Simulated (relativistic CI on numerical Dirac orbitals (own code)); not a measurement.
Computed by Dirac-Coulomb-Breit CI, orbitals from a KLI potential per configuration, QED by a radiative potential, unscaled Slater integrals (own radial code, finite nucleus).

The strongest absorption lines from the ground level of an ion, among the configurations computed and to levels below about 3780 eV (vacuum wavelength in Å, gf): 3.3952 (0.1), 3.4051 (0.8), 3.4067 (0.57), 3.4138 (0.4), 3.4173 (0.087), 15.397 (1.9), 16.161 (1.3), 16.743 (0.12).

(1) Which ion is it?
A. Pa⁶⁶⁺
B. At⁶⁰⁺
C. Bk⁷²⁺
D. Lr⁷⁸⁺

## Answers

(1) C. Bk⁷²⁺ has 25 electrons and the ground level 3s2 3p6 3d7 4F_9/2; the strongest line goes to 3s2 3p5 3d8 2F°_7/2. The pattern of lines fixes the number of electrons, and along that sequence the line energies rise steadily with the charge (about as its square where n changes within one kind of shell, about linearly where n is kept but much faster in heavy ions where fine structure, which grows about as Z⁴, sets the gap, and irregularly where shells cross), which fixes Z. Configurations outside the model, such as inner-shell arrays, can give stronger lines. At this charge energies of transitions that change n are usually good to better than 1 %, and those within a shell (Δn = 0) to a few per cent.

LS names give the leading component of a level, which can be under half, so a name can repeat, a term be missing and a line seem to break the LS rules.

Run time: the calculation behind this took 1 s of wall time on one thread (processor not recorded).
